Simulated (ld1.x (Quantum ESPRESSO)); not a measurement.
Configuration tests for polonium (TM)

Po (Z = 84), norm-conserving Troullier–Martins (Kleinman–Bylander form), made with ld1.x (Quantum ESPRESSO) 7.5 (PBEsol, fully relativistic). Core [Xe] 4f14 5d10, reference 6s2 6p4. Waves: 6s (bound): rc 1.60 bohr; 6p (bound): rc 2.50 bohr. Local part: the p channel. Core correction: none.

Open shells are filled in proportion to 2j + 1 (rel_dist='average').

Energies are relative to the spin-unpolarised reference configuration 6s2 6p4; without spin polarisation the order of configurations can differ from experiment. The p channel is local and has no spin–orbit splitting in the pseudo-atom.

| valence configuration | charge | ΔE all-electron (eV) | error AE − PS (meV) |
| --- | --- | --- | --- |
| 6s2 6p3 | +1 | 9.425 | +134 |
| 6s2 6p2 | +2 | 26.678 | +258 |
| 6s2 6p1 | +3 | 52.484 | +380 |
| 6s2 6p4.3 | -0.3 | -1.445 | -44 |
| 6s2 6p0 | +4 | 87.391 | +544 |
| 6s0 6p6 | 0 | 22.713 | -256 |

Task: What are ΔE and the potential's error for 6s1 6p4?

Result: ΔE = 21.323 eV all-electron; the error (AE − PS) is +4.0 meV.

Levels in the configuration 6s0 6p6:

| level | all-electron (eV) | pseudo (eV) |
| --- | --- | --- |
| 6p j=1/2 | -8.885 | -6.899 |
| 6p j=3/2 | -6.153 | -6.899 |

These tests converged, but a pseudo level misses the all-electron one widely, so the file describes the atom poorly there or has found another state: 6s2 6p3: 6p by 2.0 eV; 6s2 6p2: 6p by 2.3 eV; 6s2 6p1: 6p by 2.6 eV; 6s2 6p4.3: 6p by 1.7 eV; 6s1 6p4: 6p by 2.1 eV; 6s0 6p6: 6p by 2.0 eV. ld1.x printed “convergence not achieved” for 6 of the counted tests; their residual had stalled under 1e-8, short of the target of 1e-14.

The potential misses its own reference levels by up to 1.8 eV, so it is not fit for use.

Run time: the calculation behind this needed 4.7 s (wall time) on one thread (processor not recorded).
